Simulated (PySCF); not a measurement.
Predicted microwave data (PBE0/def2-SVPD in PySCF (dipole) on a GFN2-xTB geometry, gas phase) for one isomer of C5H10OSi:

| Property | Result |
| --- | --- |
| Rotational constants | A = 4300, B = 1173, C = 1063 MHz |
| Dipole components | \|μa\| = 0.28 D, \|μb\| = 1.01 D, \|μc\| = 0.22 D |
| Inertial defect | -73.05 u·Å² |
| κ | -0.93 |

Question: Which candidate fits, each taken in the one conformer that was computed?
A. `[CH2:1]=[CH:2][CH2:3][C:4](=[CH2:5])[O:6][SiH3:7]` with C1–C2–C3–C4 -118°, C2–C3–C4–C5 -100°, C3–C4–O6–Si7 -14°
B. `[CH2:1]=[CH:2][CH2:3][O:4][C@@H:5]1[CH2:6][SiH2:7]1` with C1–C2–C3–O4 -133°, C2–C3–O4–C5 68°, C3–O4–C5–C6 158°
C. `[CH2:1]=[CH:2][O:3]/[C:4]([SiH3:5])=[CH:6]/[CH3:7]` with C1–C2–O3–C4 162°, C2–O3–C4–Si5 154°
D. `[CH3:1][C:2]1=[CH:3][CH2:4][Si@:5]1([CH3:6])[OH:7]` with C4–Si5–O7–H -43°

Answer: B. It is C=CCO[C@@H]1C[SiH2]1, a near-prolate asymmetric top, point group C1. The candidates at the same level (rigid rotor, commonest isotopes):

| SMILES | A (MHz) | B (MHz) | C (MHz) | μa (D) | μb (D) | μc (D) | Δ (u·Å²) | point group | rotor |
| --- | --- | --- | --- | --- | --- | --- | --- | --- | --- |
| CC1=CC[Si@]1(C)O | 2837 | 1700 | 1515 | 0.66 | 0.14 | 0.29 | -141.76 | C1 | asymmetric top |
| C=CO/C([SiH3])=C/C | 3074 | 1340 | 960.6 | 0.58 | 1.30 | 0.36 | -15.46 | C1 | asymmetric top |
| C=CCO[C@@H]1C[SiH2]1 | 4300 | 1173 | 1063 | 0.28 | 1.01 | 0.22 | -73.05 | C1 | near-prolate asymmetric top |
| C=CCC(=C)O[SiH3] | 2304 | 2034 | 1176 | 0.92 | 0.73 | 0.31 | -38.09 | C1 | asymmetric top |

`C=CO/C([SiH3])=C/C` has A 28 % too low; `C=CCC(=C)O[SiH3]` has B 73 % too high; `CC1=CC[Si@]1(C)O` has B 45 % too high. No structure here is proved a minimum.

Timing: 4 timed runs behind this (TDDFT PBE0/def2-SVPD; inputs of 17 atoms) took 41 to 85 s of wall time each, on one thread of Arm Neoverse N1 or Arm Neoverse V1 (where recorded). Some hosts were shared with other jobs, which can slow a run.
